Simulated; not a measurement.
Hs LXXVII, configuration [Ar] 3d10 4s2 4p2.

Calculated with a radial shooting solver on a logarithmic mesh with Libxc functionals: scalar-relativistic Kohn-Sham, BLYP, spin-polarised, spherical densities, point nucleus; open shells are filled with parallel spins first (spin-orbit coupling, left out, can overturn this in heavy ions).

Energy parts (eV):
total: -1005783.59
kinetic: 1351760.68
electron-nucleus: -2484794.93
Hartree: 138721.61
exchange-correlation: -11470.95

Orbitals (lengths in bohr, moments of r in powers of bohr; r(max) is where P^2 peaks):
[
 {"orbital": "1s up", "occ.": "1", "eigenvalue (eV)": "-180585.0", "<1/r>": "173.9", "r(max)": "0.005744"},
 {"orbital": "1s down", "occ.": "1", "eigenvalue (eV)": "-180581.0", "<1/r>": "173.9", "r(max)": "0.005743"},
 {"orbital": "2s up", "occ.": "1", "eigenvalue (eV)": "-40366.68", "<1/r>": "41.00", "r(max)": "0.03659"},
 {"orbital": "2s down", "occ.": "1", "eigenvalue (eV)": "-40364.34", "<1/r>": "41.00", "r(max)": "0.03659"},
 {"orbital": "2p up", "occ.": "3", "eigenvalue (eV)": "-32158.36", "<1/r>": "29.90", "r(max)": "0.03342"},
 {"orbital": "2p down", "occ.": "3", "eigenvalue (eV)": "-32155.13", "<1/r>": "29.90", "r(max)": "0.03342"},
 {"orbital": "3s up", "occ.": "1", "eigenvalue (eV)": "-14363.56", "<1/r>": "14.93", "r(max)": "0.1047"},
 {"orbital": "3s down", "occ.": "1", "eigenvalue (eV)": "-14359.99", "<1/r>": "14.93", "r(max)": "0.1047"},
 {"orbital": "3p up", "occ.": "3", "eigenvalue (eV)": "-12126.97", "<1/r>": "11.94", "r(max)": "0.1118"},
 {"orbital": "3p down", "occ.": "3", "eigenvalue (eV)": "-12122.97", "<1/r>": "11.94", "r(max)": "0.1119"},
 {"orbital": "3d up", "occ.": "5", "eigenvalue (eV)": "-10763.16", "<1/r>": "10.81", "r(max)": "0.09192"},
 {"orbital": "3d down", "occ.": "5", "eigenvalue (eV)": "-10759.50", "<1/r>": "10.81", "r(max)": "0.09192"},
 {"orbital": "4s up", "occ.": "1", "eigenvalue (eV)": "-7061.271", "<1/r>": "7.201", "r(max)": "0.2214"},
 {"orbital": "4s down", "occ.": "1", "eigenvalue (eV)": "-7043.539", "<1/r>": "7.211", "r(max)": "0.2211"},
 {"orbital": "4p up", "occ.": "2", "eigenvalue (eV)": "-6228.951", "<1/r>": "6.102", "r(max)": "0.2399"},
 {"orbital": "4p down", "occ.": "0", "eigenvalue (eV)": "-6210.415", "<1/r>": "6.104", "r(max)": "0.2398"},
 {"orbital": "4d up", "occ.": "0", "eigenvalue (eV)": "-5684.741", "<1/r>": "5.620", "r(max)": "0.2352"},
 {"orbital": "4d down", "occ.": "0", "eigenvalue (eV)": "-5667.288", "<1/r>": "5.623", "r(max)": "0.2349"},
 {"orbital": "5s up", "occ.": "0", "eigenvalue (eV)": "-4182.755", "<1/r>": "4.213", "r(max)": "0.3885"},
 {"orbital": "5s down", "occ.": "0", "eigenvalue (eV)": "-4182.698", "<1/r>": "4.171", "r(max)": "0.3899"},
 {"orbital": "5p up", "occ.": "0", "eigenvalue (eV)": "-3790.998", "<1/r>": "3.692", "r(max)": "0.4189"},
 {"orbital": "5p down", "occ.": "0", "eigenvalue (eV)": "-3796.949", "<1/r>": "3.649", "r(max)": "0.4212"}
]

The highest occupied level is 4p up at -6229.0 eV. For comparison, the ionisation energy in NIST's Atomic Spectra Database is 6840 eV (theoretical). In exact Kohn-Sham theory the highest level is minus the ionisation energy, but local and semilocal functionals leave it too shallow, through self-interaction and a potential that decays too fast; potentials with the right tail come closer.

The run behind this took 0.23 s (wall time) on one thread (processor not recorded).
